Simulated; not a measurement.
**Counterpoise correction, worked out**

The pair of C2H4O2 (SMILES CC(=O)O, atoms 1–8) and C4H10 (SMILES CC(C)C, atoms 9–22), both closed shells, in one local arrangement (a lower one may exist), relaxed at PBE0-D4/def2-TZVP:

C1  (0.099, 1.063, -2.803)
C2  (0.095, -0.390, -2.457)
O3  (1.066, -1.074, -2.279)
O4  (-1.156, -0.872, -2.345)
H5  (-0.545, 1.252, -3.662)
H6  (-0.302, 1.632, -1.961)
H7  (1.116, 1.386, -3.009)
H8  (-1.072, -1.803, -2.093)
C9  (-0.914, 0.489, 2.390)
C10  (-0.178, 0.003, 1.150)
C11  (0.017, -1.506, 1.185)
C12  (1.156, 0.719, 0.990)
H13  (-1.083, 1.569, 2.357)
H14  (-1.886, 0.000, 2.495)
H15  (-0.333, 0.271, 3.292)
H16  (-0.801, 0.241, 0.278)
H17  (0.614, -1.796, 2.055)
H18  (0.540, -1.859, 0.293)
H19  (-0.941, -2.029, 1.255)
H20  (1.684, 0.382, 0.094)
H21  (1.803, 0.519, 1.850)
H22  (1.022, 1.802, 0.923)
(Å)

Program: an electronic-structure code. Basis: def2-TZVPPD. Cores are frozen in the correlated methods.

CCSD(T) total energies in eV:

| system | geometry | basis functions | energy |
| --- | --- | --- | --- |
| pair | pair | all | -10528.95690 |
| C2H4O2 | as in the pair | all (partner as ghosts) | -6225.04334 |
| C4H10 | as in the pair | all (partner as ghosts) | -4303.81279 |
| C2H4O2 | as in the pair | its own | -6225.01426 |
| C4H10 | as in the pair | its own | -4303.79712 |
| C2H4O2 | free (PBE0-D4 minimum) | its own | -6225.01552 |
| C4H10 | free (PBE0-D4 minimum) | its own | -4303.79777 |

Q: Work out the interaction energy with and without the counterpoise correction, the superposition error, and the binding energy from the relaxed fragments.

A: Without correction: -10528.95690 − (-6225.01426) − (-4303.79712) = -0.14552 eV.
With correction (each fragment in the whole basis): -10528.95690 − (-6225.04334) − (-4303.81279) = -0.10077 eV = -2.32 kcal/mol.
The superposition error is the difference, 0.04475 eV, 31 % of the uncorrected value: each fragment borrows its partner's functions.
Deformation from the free shapes: 0.00126 eV for C2H4O2 and 0.00065 eV for C4H10.
Binding energy from relaxed fragments: -0.10077 + 0.00126 + 0.00065 = -0.09886 eV = -2.28 kcal/mol (electronic, without zero-point energy; negative means bound). For comparison, the corrected interaction energy by CCSD(T) at an estimated basis limit (MP2 extrapolated from triple and quadruple zeta, plus CCSD(T) − MP2 in triple zeta) is -0.112 eV; triple zeta with the correction binds less.

T1 diagnostic: at most 0.015.

For scale, one of the runs: CCSD(T)/def2-TZVPPD, 540 basis functions (an equivalent command: `dft run in.yaml --threads 4 --backend cuda`). Hardware: 4 CPU threads and a share of one NVIDIA H100, shared host. Wall time 120 s; peak host memory 3.4 GiB.
